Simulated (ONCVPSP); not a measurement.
Plane-wave convergence, ONCV potential for gold

```
Element                 : gold
Generator               : ONCVPSP 4.0.1
Type                    : optimised norm-conserving Vanderbilt (ONCV)
Functional              : PBE
Relativity              : fully relativistic
Frozen core             : [Kr] 4d10 4f14
Valence charge          : 19
Reference configuration : 5s2 5p6 5d10 6s0.5 6p0.5
Partial waves           : 5s+6s: rc 1.55 bohr, ncon 4, nbas 9, qcut 7.3 1/bohr, 2 projectors; 5p+6p: rc 2.05 bohr, ncon 3, nbas 7, qcut 6.8 1/bohr, 2 projectors; 5d: rc 2.35 bohr, ncon 4, nbas 8, qcut 7 1/bohr, 1 projector; f scattering state at 0.42 Ha: rc 2.40 bohr, ncon 4, nbas 9, qcut 4.7 1/bohr, 2 projectors, debl 3.5 Ha
Local potential         : polynomial inside 1.05 bohr (lpopt 3, dvloc0 3 Ha)
Core correction         : Teter function, fcfact 5.5, rcfact 1.8
```

Open shells are filled in proportion to 2j + 1.

For each optimised wave give the share of its norm inside rc, the residual kinetic energy above qcut (Ha) and the cutoffs (Ha) for errors of 10, 1, 0.1 and 0.01 mHa per electron.

```json
{"wave": "5s", "norm inside rc": "0.966", "residual KE": "3.1e-05", "10 mHa": "15.8", "1 mHa": "20.8", "0.1 mHa": "24.4", "0.01 mHa": "63.9"}
{"wave": "6s", "norm inside rc": "0.072", "residual KE": "3.7e-05", "10 mHa": "12.7", "1 mHa": "20.0", "0.1 mHa": "24.8", "0.01 mHa": "49.3"}
{"wave": "5p j=3/2", "norm inside rc": "0.980", "residual KE": "9.4e-08", "10 mHa": "11.8", "1 mHa": "15.0", "0.1 mHa": "17.6", "0.01 mHa": "19.6"}
{"wave": "6p j=3/2", "norm inside rc": "0.034", "residual KE": "9.9e-09", "10 mHa": "7.1", "1 mHa": "10.8", "0.1 mHa": "14.1", "0.01 mHa": "16.7"}
{"wave": "5p j=1/2", "norm inside rc": "0.992", "residual KE": "5.6e-07", "10 mHa": "13.2", "1 mHa": "16.2", "0.1 mHa": "18.8", "0.01 mHa": "20.8"}
{"wave": "6p j=1/2", "norm inside rc": "0.070", "residual KE": "1.1e-07", "10 mHa": "9.3", "1 mHa": "13.4", "0.1 mHa": "16.6", "0.01 mHa": "19.2"}
{"wave": "5d j=5/2", "norm inside rc": "0.853", "residual KE": "1.6e-07", "10 mHa": "13.2", "1 mHa": "16.5", "0.1 mHa": "19.1", "0.01 mHa": "21.4"}
{"wave": "5d j=3/2", "norm inside rc": "0.881", "residual KE": "2.2e-07", "10 mHa": "13.6", "1 mHa": "16.9", "0.1 mHa": "19.4", "0.01 mHa": "21.6"}
{"wave": "f projector 1 j=7/2", "norm inside rc": "0.043", "residual KE": "2.4e-05", "10 mHa": "2.8", "1 mHa": "6.5", "0.1 mHa": "9.3", "0.01 mHa": "16.7"}
{"wave": "f projector 2 j=7/2", "norm inside rc": "0.180", "residual KE": "4.7e-02", "10 mHa": "18.1", "1 mHa": "66.3", "0.1 mHa": "76.0", "0.01 mHa": "94.9"}
{"wave": "f projector 1 j=5/2", "norm inside rc": "0.044", "residual KE": "2.6e-05", "10 mHa": "2.9", "1 mHa": "6.5", "0.1 mHa": "9.4", "0.01 mHa": "17.2"}
{"wave": "f projector 2 j=5/2", "norm inside rc": "0.182", "residual KE": "5.0e-02", "10 mHa": "18.6", "1 mHa": "66.6", "0.1 mHa": "76.2", "0.01 mHa": "95.4"}
```

The occupied waves need 21 Ha and 25 Ha for 1 and 0.1 mHa. The cutoffs count occupied waves only; projector 2 of the f channel, the hardest unoccupied one, needs 67 Ha at the loose tolerance. 2 of 4 tests not solved or not reliable.

The ONCVPSP run behind this needed 8.8 s of wall time on one thread (processor not recorded).
